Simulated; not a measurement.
A set of 12 reactions (isomerisation), with CCSD(T)/CBS values in kJ/mol:

```json
{"reaction": "`BC([SiH3])Br` → `B[SiH2]CBr`", "ΔE": "44.3"}
{"reaction": "`CC1=C(O)CC1` → `C=CCOC=C`", "ΔE": "37.4"}
{"reaction": "`CNCNC` → `CCNCN`", "ΔE": "-35.1"}
{"reaction": "`OCC(F)[SiH3]` → `COC[SiH2]F`", "ΔE": "-158.5"}
{"reaction": "`C=C[SiH](O)I` → `[SiH3][C@H]1O[C@@H]1I`", "ΔE": "373.4"}
{"reaction": "`C1[CH2][AlH][CH2]1` → `C/C=[CH]/[AlH2]`", "ΔE": "-0.8"}
{"reaction": "`CB(C)[SiH2]F` → `CB[SiH](C)F`", "ΔE": "5.5"}
{"reaction": "`C[SiH](S)CO` → `COCS[SiH3]`", "ΔE": "113.0"}
{"reaction": "`C1=N[SiH2]CS1` → `C[SiH](S)C#N`", "ΔE": "-78.8"}
{"reaction": "`CC(F)([SiH3])Br` → `CC[SiH](F)Br`", "ΔE": "-378.3"}
{"reaction": "`COC1C=CO1` → `O=CC1(O)CC1`", "ΔE": "-116.4"}
{"reaction": "`OB1OCS1` → `SC1OBO1`", "ΔE": "152.3"}
```

Calculated with an electronic-structure code (gas phase, PBE0-D4/def2-TZVP geometries, no zero-point term in ΔE). CBS: MP2 limit from def2 TZ/QZ plus the TZ coupled-cluster correction, frozen cores. DFT in def2-TZVPP. B3LYP here is the variant with VWN-RPA as its local correlation; programs differ in this. def2 core potentials past Kr. For Br, I outer-core shells are correlated without core-valence functions, which leaves a few kJ/mol of doubt a bond. Scalar relativity is left out up to krypton. Each species was taken in one conformer, which may not be the lowest.

Q: Give the mean, mean absolute and largest difference (level minus CCSD(T)/CBS, kJ/mol) for: PBE-D4, PBE0-D4, B3LYP-D4, ωB97M-V, B2PLYP, PBE, PBE0, B3LYP, HF/def2-TZVPP, MP2/def2-TZVPP, SCS-MP2/def2-TZVPP, CCSD(T)/def2-TZVPP, HF/def2-QZVPP, SCS-MP2/def2-QZVPP. (An estimate is asked.)

A: The calculation gave: 
| level | mean | mean absolute | largest |
| --- | --- | --- | --- |
| PBE-D4 | 4.5 | 13.1 | -38.4 |
| PBE0-D4 | 4.9 | 10.7 | 28.3 |
| B3LYP-D4 | -1.2 | 6.3 | 12.7 |
| ωB97M-V | 1.4 | 3.9 | -7.7 |
| B2PLYP | -2.5 | 3.6 | -7.6 |
| PBE | 3.4 | 12.4 | -40.1 |
| PBE0 | 4.0 | 10.2 | 25.3 |
| B3LYP | -3.1 | 6.0 | -15.0 |
| HF/def2-TZVPP | -10.0 | 15.2 | -35.6 |
| MP2/def2-TZVPP | 0.3 | 6.3 | 16.3 |
| SCS-MP2/def2-TZVPP | -3.0 | 4.6 | -16.8 |
| CCSD(T)/def2-TZVPP | -1.2 | 3.2 | -10.7 |
| HF/def2-QZVPP | -10.3 | 15.6 | -36.1 |
| SCS-MP2/def2-QZVPP | -2.4 | 4.0 | -12.9 |

The largest T1 diagnostic in the set is 0.015, for `C1=N[SiH2]CS1` (customary mark 0.02).

CCSD(T)/CBS is a level of theory with its own doubt, and the functionals carry their triple-zeta basis error, so these figures describe this set and don't rank the functionals.

Wall-clock times of runs on species here (8 to 15 atoms): PBE-D4/def2-TZVPP single point (24 runs), 1.7 to 5.5 s each on 2 to 4 threads; B3LYP-D4/def2-TZVPP single point (24 runs), 3.1 to 11 s each on 2 to 4 threads; B97M-V/def2-TZVPP single point (7 runs), 6 to 14 s each on 2 to 4 threads; MP2/def2-QZVPP single point (24 runs), 4.8 to 42 s each on 2 to 4 threads, plus one NVIDIA H100 GPU for 2 of the runs; PBE0-D4/def2-TZVP relaxation (24 runs), 9.5 to 77 s each on 2 to 4 threads, plus one NVIDIA H100 GPU for 2 of the runs; CCSD(T)/def2-TZVPP single point (24 runs), 4.2 s to 14 min each on 2 to 4 threads, plus one NVIDIA H100 GPU for 2 of the runs. They ran on various AMD EPYC, Arm Neoverse and Intel Xeon processors. The hosts and some GPUs were shared, and the program was a development build.
